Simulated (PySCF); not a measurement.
## What settings do to a single point of Yb(NO3)3

The sound run of Yb(NO3)3 (singlet in the valence; each metal's 4f electrons, 13 of them, lie in its core potential, out of spins and levels) uses PySCF 2.14.0, RKS PBE, Yb lcecp-1-SVP with ECP59, O def2-SVP, N def2-SVP; non-relativistic Hamiltonian with scalar-relativistic core potentials where named; density fitting; no spin-orbit coupling, grid (50, 194), threshold 1e-8 Eh and 55 cycles, at the relaxed geometry:

```xyz
13

Yb    0.0000    0.0000    0.0000
O     2.0046    0.2400    1.0641
O     2.0046   -0.2400   -1.0641
N     2.7240    0.0000    0.0000
O     3.9201    0.0000    0.0000
O    -1.2101    1.6160    1.0641
O    -0.7945    1.8560   -1.0641
N    -1.3620    2.3590    0.0000
O    -1.9601    3.3949    0.0000
O    -0.7945   -1.8560    1.0641
O    -1.2101   -1.6160   -1.0641
N    -1.3620   -2.3590    0.0000
O    -1.9601   -3.3949    0.0000
```

There Yb1 has a Mulliken charge of 1.09 e and the dipole about the centre of mass is 0.00 D. Each run below changes one thing and starts from free metal ions and neutral atoms unless it says otherwise; with 55 cycles, smearing, a level shift and second-order steps follow where DIIS fails, and their cycles count. Energy shifts count from the sound run. On f atoms grids over 110 angular points are at least (60, 302).

```json
{"change": "spin (2S) set to 1, limit 60 cycles", "outcome": "refused", "cycles": "–", "energy shift (eV)": "–", "largest force component (eV/Å)": "–", "charge on Yb1 (e)": "–", "dipole about the centre of mass (D)": "–"}
{"change": "start from the bare core Hamiltonian, limit 63 cycles", "outcome": "converged", "cycles": "24", "energy shift (eV)": "0.0000", "largest force component (eV/Å)": "0.02", "charge on Yb1 (e)": "1.09", "dipole about the centre of mass (D)": "0.00"}
{"change": "threshold 1e-05", "outcome": "converged", "cycles": "10", "energy shift (eV)": "0.0003", "largest force component (eV/Å)": "0.10", "charge on Yb1 (e)": "1.09", "dipole about the centre of mass (D)": "0.03"}
```

Problem. How does the run with this change end: grid (99, 590)?

Solution. outcome converged, cycles 13, energy shift (eV) 0.0026, largest force component (eV/Å) 0.01, charge on Yb1 (e) 1.09, dipole about the centre of mass (D) 0.00.

Forces carry noise of the integration grid, about 0.01 to 0.03 eV/Å.

An lcecp potential fixes the number of 4f electrons, so in runs with it no electron can move into or out of that shell.

Time and hardware: 5 of the runs behind this (PySCF; inputs of 13 atoms) needed 9 to 44 s of wall time each (median 30 s), on 4 threads of Intel Xeon 6975P-C (Granite Rapids). The hosts were shared with other jobs, which can slow a run.
